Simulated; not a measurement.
All-electron atom: Hg+ in [Xe] 4f14 5d10 6d1 (not the ground configuration). All-electron calculation, Dirac Kohn-Sham, PBEsol, spin-unpolarised, spherical densities, finite nucleus; open shells fill j = l - 1/2 first; Fermi nuclear charge, rms radius 5.4648 fm. Program: a radial shooting solver on a logarithmic mesh with Libxc functionals.

Radial electron density D(r) = 4 pi r^2 rho(r):

```
   r/bohr * D(r) (the largest magnitude, 146, reaches the edge; | marks zero)
 0.001211 |     *
 0.001681 |        *
 0.002333 |             *
 0.003239 |                   *
 0.004496 |                           *
 0.006241 |                                   *
 0.008664 |                                         *
  0.01203 |                                           *
   0.0167 |                                        *
  0.02318 |                                      *
  0.03217 |                                            *
  0.04466 |                                                      *
    0.062 |                                                     *
  0.08607 |                                            *
   0.1195 |                                                 *
   0.1659 |                                                *
   0.2303 |                              *
   0.3196 |                                *
   0.4437 |                             *
    0.616 |              *
   0.8551 |        *
    1.187 |     *
    1.648 |  *
    2.287 |*
    3.175 *
    4.408 *
    6.119 *
    8.495 *
    11.79 *
    16.37 *
```

D(r) has 5 maxima, at r = 0.0112, 0.0512, 0.141, 0.366, 5.09 bohr, and minima at 0.0219, 0.0910, 0.260, 4.20 bohr, inside which lie 2.02, 11.04, 29.97, 78.19 electrons.

Run time: the calculation behind this took 0.24 s of wall time on one thread (processor not recorded).
